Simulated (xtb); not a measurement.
C$_{7}$H$_{7}$, charge +1, singlet, at a GFN2-xTB geometry (a state made from the parent by changing its charge), atoms displaced at random by about 0.05 Å a coordinate; xtb with GFN2-xTB with ALPB(acetone).

The xtb input:
```
$ xtb mol.xyz --gfn 2 --chrg 1 --opt --alpb acetone --json

# file mol.xyz
14

C      1.52521888    -0.16835263    -0.25897224
C      1.06484981    -0.08745482     0.93233886
C     -0.47627561     0.37209809     0.96274759
C     -1.13672637    -0.84392876     0.17758765
C     -0.81940272    -0.74271940    -0.98194815
C      0.28871281     0.16083171    -0.91814313
C     -0.36990256     1.37505182    -0.19174125
H      2.45299225    -0.41909091    -0.78099710
H      1.57901207    -0.42525182     1.91383103
H     -0.81150901     0.60190053     1.90607542
H     -1.93163988    -1.47195170     0.66253641
H     -0.92696239    -1.46065652    -1.79146446
H     -1.28408108     1.69015567    -0.64020076
H      0.40656807     2.11321782    -0.02561580
```

Output, abridged:

```
   ID    Z sym.   atoms
    1    6 C      1-7
    2    1 H      8-14

           -------------------------------------------------
          |                Calculation Setup                |
           -------------------------------------------------

           -------------------------------------------------
          |                 G F N 2 - x T B                 |
           -------------------------------------------------

      * Solvation model:               ALPB
        Solvent                        acetone
        Parameter file                 internal GFN2-xTB/ALPB
        Dielectric constant                2.0700E+01
        Reference state                gsolv [1 M gas/solution]
        Free energy shift                  5.9241E-03 Eh       3.7175E+00 kcal/mol
        Temperature                        2.9815E+02 K
        Density                            7.9000E-01 kg/L
        Solvent mass                       5.8080E+01 g/mol
        Interaction kernel             P16
        Born radius scaling (c1)           1.8274E+00
        Born radii integrator          GBOBC
        Born offset                        0.0000E+00 a0       0.0000E+00 AA
        H-bond correction              true
        Ion screening                  false
        Surface tension                    1.0000E-05 Eh       1.5569E+01 dyn/cm
        Grid points                               230 per atom

          ...................................................
          :                      SETUP                      :
          :.................................................:
          :  # basis functions                  35          :
          :  # atomic orbitals                  35          :
          :  # shells                           21          :
          :  # electrons                        34          :
          :  max. iterations                   250          :
          :  Hamiltonian                  GFN2-xTB          :
          :  restarted?                      false          :
          :  GBSA solvation                   true          :
          :  PC potential                    false          :
          :  electronic temp.          300.0000000     K    :
          :  accuracy                    1.0000000          :
          :  -> integral cutoff          0.2500000E+02      :
          :  -> integral neglect         0.1000000E-07      :
          :  -> SCF convergence          0.1000000E-05 Eh   :
          :  -> wf. convergence          0.1000000E-03 e    :
          :  Broyden damping             0.4000000          :
          :  net charge                          1          :
          :  unpaired electrons                  0          :
          ...................................................

 iter      E             dE          RMSdq      gap      omega  full diag
   1    -18.3330643 -0.183331E+02  0.531E+00    2.87       0.0  T
   2    -18.3521917 -0.191274E-01  0.302E+00    1.84       1.0  T
   3    -18.3218088  0.303829E-01  0.209E+00    2.98       1.0  T
   4    -18.3675453 -0.457365E-01  0.368E-01    2.25       1.0  T
   5    -18.3688192 -0.127392E-02  0.107E-01    2.22       1.0  T
   6    -18.3689079 -0.887019E-04  0.386E-02    2.23       1.0  T
   7    -18.3689098 -0.187423E-05  0.214E-02    2.23       1.2  T
   8    -18.3689117 -0.190204E-05  0.420E-03    2.23       6.4  T
   9    -18.3689118 -0.170540E-06  0.108E-03    2.23      24.7  T
  10    -18.3689118 -0.340437E-08  0.574E-04    2.23      46.6  T
  11    -18.3689118 -0.768559E-09  0.100E-04    2.23     266.2  T

   *** convergence criteria satisfied after 11 iterations ***

         :::::::::::::::::::::::::::::::::::::::::::::::::::::
         ::                     SUMMARY                     ::
         :::::::::::::::::::::::::::::::::::::::::::::::::::::
         :: total energy             -17.980876675038 Eh    ::
         :: total w/o Gsasa/hb       -17.969217744908 Eh    ::
[...]
 * total energy  :   -17.9808767 Eh     change       -0.7628742E-10 Eh
 * total energy  :   -18.0293794 Eh     change       -0.4850269E-01 Eh
 * total energy  :   -18.0367760 Eh     change       -0.7396663E-02 Eh
 * total energy  :   -18.0378893 Eh     change       -0.1113279E-02 Eh
 * total energy  :   -18.0382016 Eh     change       -0.3122703E-03 Eh
 * total energy  :   -18.0383050 Eh     change       -0.1033914E-03 Eh
 * total energy  :   -18.0383242 Eh     change       -0.1923689E-04 Eh
 * total energy  :   -18.0383320 Eh     change       -0.7781672E-05 Eh
 * total energy  :   -18.0383345 Eh     change       -0.2488235E-05 Eh
   *** GEOMETRY OPTIMIZATION CONVERGED AFTER 9 ITERATIONS ***
         :: total energy             -18.038334472534 Eh    ::
[...]
        25                          0.0659715               1.7952
        26                          0.0994741               2.7068
        27                          0.1402526               3.8165
        28                          0.1599555               4.3526
       ...                                ...                  ...
        35                          0.6135455              16.6954
      -------------------------------------------------------------
                  HL-Gap            0.0818620 Eh            2.2276 eV
             Fermi-level           -0.4402395 Eh          -11.9795 eV

     #   Z          covCN         q      C6AA      α(0)
     1   6 C        2.957    -0.022    28.553     8.764
     2   6 C        3.189    -0.015    27.891     8.615
     3   6 C        4.481    -0.002    20.527     6.434
     4   6 C        3.189    -0.015    27.895     8.616
     5   6 C        2.957    -0.022    28.554     8.765
     6   6 C        4.060     0.149    18.118     6.046
     7   6 C        3.872    -0.060    21.606     6.609
     8   1 H        0.926     0.148     1.405     1.854
     9   1 H        0.926     0.139     1.467     1.894
    10   1 H        0.925     0.142     1.449     1.883
    11   1 H        0.926     0.139     1.468     1.894
    12   1 H        0.926     0.148     1.405     1.853
    13   1 H        0.925     0.136     1.493     1.911
    14   1 H        0.925     0.135     1.494     1.911

 Mol. C6AA /au·bohr⁶  :       1854.946982
 Mol. C8AA /au·bohr⁸  :      46481.818233
 Mol. α(0) /au        :         67.050567

Wiberg/Mayer (AO) data.
largest (>0.10) Wiberg bond orders for each atom

 ---------------------------------------------------------------------------
     #   Z sym  total        # sym  WBO       # sym  WBO       # sym  WBO
 ---------------------------------------------------------------------------
     1   6 C    3.957 --     2 C    1.825     6 C    1.080     8 H    0.941
     2   6 C    3.960 --     1 C    1.825     3 C    0.993     9 H    0.941
     3   6 C    3.946 --     2 C    0.993     4 C    0.993    10 H    0.933
                             7 C    0.768     6 C    0.202
     4   6 C    3.960 --     5 C    1.825     3 C    0.993    11 H    0.941
     5   6 C    3.957 --     4 C    1.825     6 C    1.079    12 H    0.941
     6   6 C    3.732 --     7 C    1.126     1 C    1.080     5 C    1.079
                             3 C    0.202
     7   6 C    3.944 --     6 C    1.126    14 H    0.958    13 H    0.958
                             3 C    0.768
     8   1 H    0.978 --     1 C    0.941
     9   1 H    0.981 --     2 C    0.941
    10   1 H    0.980 --     3 C    0.933
    11   1 H    0.981 --     4 C    0.941
    12   1 H    0.978 --     5 C    0.941
    13   1 H    0.982 --     7 C    0.958
    14   1 H    0.982 --     7 C    0.958
 ---------------------------------------------------------------------------

Topologies differ in total number of bonds
Writing topology from bond orders to xtbtopo.mol

molecular dipole:
                 x           y           z       tot (Debye)
 q only:       -0.052       0.108       0.095
   full:       -0.001       0.130      -0.072       0.377
molecular quadrupole (traceless):
                xx          xy          yy          xz          yz          zz
 q only:        1.509       0.439      -1.089       0.382       1.232      -0.420
  q+dip:        1.242       0.436      -2.356      -0.524       1.851       1.114
   full:        0.836       0.306      -1.429      -0.246       1.111       0.593

optimized geometry written to: xtbopt.xyz

           -------------------------------------------------
          | TOTAL ENERGY              -18.038334472534 Eh   |
          | GRADIENT NORM               0.000702427882 Eh/α |
          | HOMO-LUMO GAP               2.227578102027 eV   |
           -------------------------------------------------

normal termination of xtb
```
